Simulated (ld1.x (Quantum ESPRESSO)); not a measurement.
**Scattering properties, TM potential for Tm**

| Item | Value |
| --- | --- |
| Element | Tm |
| Generator | ld1.x (Quantum ESPRESSO) 7.5 |
| Type | norm-conserving Troullier–Martins (Kleinman–Bylander form) |
| Functional | LDA (PZ) |
| Relativity | scalar-relativistic |
| Frozen core | [Kr] 4d10 |
| Valence charge | 23 |
| Reference configuration | 4f13 5s2 5p6 5d0 6s2 6p0 |
| Partial waves | 5s (bound): rc 2.05 bohr; 5p (bound): rc 1.80 bohr; 4f (bound): rc 0.65 bohr; 5d (bound, empty): rc 2.15 bohr |
| Local potential | the d channel |
| Core correction | Bessel-smoothed model core inside 0.50 bohr |

Occupied shells without a wave of their own: 6s. They enter only through the test configuration that unscreens the potential, and ld1.x also counts them in the model core charge.

The phase is arctan(r·u′/u) with u = r·R(r), unwrapped; energies in Ry, scanned from -6 to 5 Ry. A pole is an energy at which the radial function vanishes at the test radius. The pseudo phase is shifted by a multiple of π to meet the all-electron one at the reference energy, and phase errors are pseudo minus all-electron; the curves can meet again beyond the range given. Levels narrower than the energy grid can be missing from the lists of poles.

Problem. For each channel, where are the poles, and over which energies does the pseudopotential scatter like the atom?

Solution.

| channel | radius (bohr) | reference energy (Ry) | poles, all-electron | poles, pseudo | unbroken range about the reference energy with phases within 0.05 rad | phase error 1 Ry above the reference energy (rad) |
| --- | --- | --- | --- | --- | --- | --- |
| s | 2.36 | -3.93 | -3.75 | -3.75 | below -0.3 | +0.003 |
| p | 2.36 | -1.99 | -1.51 | -1.52, 2.47 | below -0.4 | -0.020 |
| d | 2.36 | -0.07 | 1.66 | 1.64 | below 4.4 | -0.001 |
| f | 2.36 | -0.24 | -0.17 | -0.17 | below 1.6 | +0.012 |

A Bessel basis up to 400 Ry misses an occupied level by 0.29 Ry, so cutoffs and ghosts were not judged. ld1.x takes every shell without a wave as core, so the model core holds the 6s electrons as well and exchange and correlation see them twice. This cancels in the reference configuration, but the file is broken for other ones, and its errors say nothing about a proper core correction.

Phases in the d channel:

```tsv
E (Ry)	all-electron	pseudo
-6.00	1.393	1.393
-5.48	1.384	1.384
-4.96	1.374	1.374
-4.44	1.361	1.361
-3.92	1.346	1.346
-3.40	1.327	1.327
-2.88	1.302	1.302
-2.36	1.268	1.267
-1.84	1.216	1.216
-1.32	1.127	1.127
-0.80	0.939	0.939
-0.28	0.359	0.359
0.24	-0.850	-0.850
0.76	-1.329	-1.330
1.28	-1.500	-1.502
1.80	-1.593	-1.595
2.32	-1.659	-1.663
2.84	-1.719	-1.725
3.36	-1.785	-1.795
3.88	-1.873	-1.893
4.40	-2.017	-2.064
4.92	-2.319	-2.462
```

Timing: the run behind this took 3.4 s of wall time on one thread (processor not recorded).
